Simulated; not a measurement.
`ClBC[O][GeH3]` + NH₃ → `NBCl` + `C[O][GeH3]`  (ligand exchange at a B–C bond)

Computed with an electronic-structure code on PBE0-D4/def2-TZVP structures; ΔE is electronic, products minus reactants. CCSD(T)/CBS adds triple-zeta CCSD(T) − MP2 to the extrapolated MP2 energy (def2 sets, frozen cores). This one scheme is used for every species. DFT in def2-TZVPP. B3LYP here is the variant with VWN-RPA as its local correlation; programs differ in this. For Ge outer-core shells are correlated without core-valence functions, which leaves a few kJ/mol of doubt a bond. Scalar relativity is left out up to krypton. Each species was taken in one conformer, which may not be the lowest.

```csv
level,ΔE (kcal/mol),difference from CCSD(T)/CBS
PBE-D4,-32.3,-0.1
r2SCAN-D4,-33.1,-0.9
PBE0-D4,-32.7,-0.5
B3LYP-D4,-33.4,-1.2
ωB97X-V,-32.6,-0.4
ωB97M-V,-32.8,-0.6
B2PLYP,-34.1,-1.9
PBE,-33.1,-0.9
r2SCAN,-33.3,-1.1
PBE0,-33.4,-1.2
B3LYP,-34.6,-2.4
HF/def2-TZVPP,-35.0,-2.8
MP2/def2-TZVPP,-33.1,-0.9
SCS-MP2/def2-TZVPP,-33.4,-1.2
CCSD/def2-TZVPP,-32.8,-0.6
CCSD(T)/def2-TZVPP,-32.5,-0.3
HF/def2-QZVPP,-35.0,-2.8
MP2/def2-QZVPP,-32.9,-0.7
SCS-MP2/def2-QZVPP,-33.3,-1.1
HF/CBS(def2),-35.1,-2.9
MP2/CBS(def2),-32.8,-0.6
CCSD/CBS(def2),-32.5,-0.3
CCSD(T)/CBS,-32.2,0
```

Largest T1 diagnostic among the species: 0.012.

In def2-TZVPP, CCSD(T) changes the Hartree–Fock value by +2.5 kcal/mol (the triples alone add +0.3 kcal/mol) and MP2 changes it by +1.9 kcal/mol. The D4 term adds +1.2 kcal/mol with B3LYP and +0.7 kcal/mol with PBE0; it sums over pairs of atoms, weighted by their polarisabilities, and B3LYP, whose exchange is more repulsive, gets the larger term.

CCSD(T)/CBS has its own doubt, a few kJ/mol and more with outer-core shells, so smaller differences from it don't rank the levels.

Wall times of runs on species here (4 to 11 atoms): PBE-D4/def2-TZVPP single point (4 runs), 1.1 to 2.8 s each on 2 to 4 threads; B97M-V/def2-TZVPP single point (3 runs), 1.2 to 8.5 s each on 2 threads; CCSD(T)/def2-QZVPP single point, 10 s on 2 threads; PBE0-D4/def2-TZVP vibrational analysis (3 runs), 7.5 to 80 s each on 2 threads. They ran on AMD EPYC 7R13 or Intel Xeon at 2.6 GHz (where recorded). Some hosts were shared, so the times are rough. The program was a development build.
